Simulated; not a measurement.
Reactions of `[CH3][GeH]([F])[SeH]`.

Gas-phase electronic energies from the program, PBE0-D4/def2-TZVP geometries. CCSD(T)/CBS adds triple-zeta CCSD(T) − MP2 to the extrapolated MP2 energy (def2 sets, frozen cores). This one scheme is used for every species. Functionals use def2-TZVPP. For Ge, Se outer-core shells are correlated without core-valence functions, which leaves a few kJ/mol of doubt a bond. Scalar relativity is left out up to krypton. One conformer a species, not always the lowest.

```csv
reaction,PBE-D4 (kcal/mol),ωB97M-V (kcal/mol),B2PLYP (kcal/mol),CCSD(T)/CBS(def2) (kcal/mol)
`[CH3][GeH]([F])[SeH]` + `[SiH3]C=S` → `S=C[SiH2][SeH]` + `[CH3][GeH2][F]`,0.9,1.2,1.4,0.7
`[CH3][GeH]([F])[SeH]` + `BCN=C` → `BC/N=C/[SeH]` + `[CH3][GeH2][F]`,20.7,22.8,21.9,23.0
`[CH3][GeH]([F])[SeH]` + HCl → `[CH3][GeH]([F])[Cl]` + H₂Se,-3.6,-5.1,-5.0,-3.9
`[CH3][GeH]([F])[SeH]` + `O[SiH2][SiH3]` → `O[SiH]([SiH3])[SeH]` + `[CH3][GeH2][F]`,-2.2,-2.0,-1.1,-2.2
`[CH3][GeH]([F])[SeH]` + `[CH3][GeH2][Cl]` → `[CH3][GeH]([Cl])[SeH]` + `[CH3][GeH2][F]`,0.7,0.8,0.7,0.6
`[CH3][GeH]([F])[SeH]` + PH₃ → `P[SeH]` + `[CH3][GeH2][F]`,12.0,12.6,12.5,12.7
`[CH3][GeH]([F])[SeH]` + H–F → `[F][GeH]([F])[SeH]` + CH₄,-16.6,-17.6,-18.8,-14.9
`[CH3][GeH]([F])[SeH]` + `[SiH3]P` → `P[SiH2][SeH]` + `[CH3][GeH2][F]`,1.4,1.3,1.9,0.9
`[CH3][GeH]([F])[SeH]` + H₂S → `[CH3][GeH]([F])[SH]` + H₂Se,2.4,2.3,2.4,2.7
`[CH3][GeH]([F])[SeH]` + tert-butylamine → `[CH3][GeH]([F])[NH]C(C)(C)C` + H₂Se,11.4,9.4,10.7,9.0
```

Largest T1 diagnostic: 0.015, for `[SiH3]C=S`.

Wall times of runs on species here (2 to 22 atoms): PBE-D4/def2-TZVPP single point (24 runs), 0.2 to 4.4 s each on 2 to 6 threads, plus one NVIDIA H100 GPU for one of the runs; PBE0-D4/def2-TZVP vibrational analysis (20 runs), 1.2 s to 5.1 min each on 2 to 4 threads. They ran on various AMD EPYC, Arm Neoverse and Intel Xeon processors (where recorded). Some hosts and some GPUs were shared, and the program was a development build.
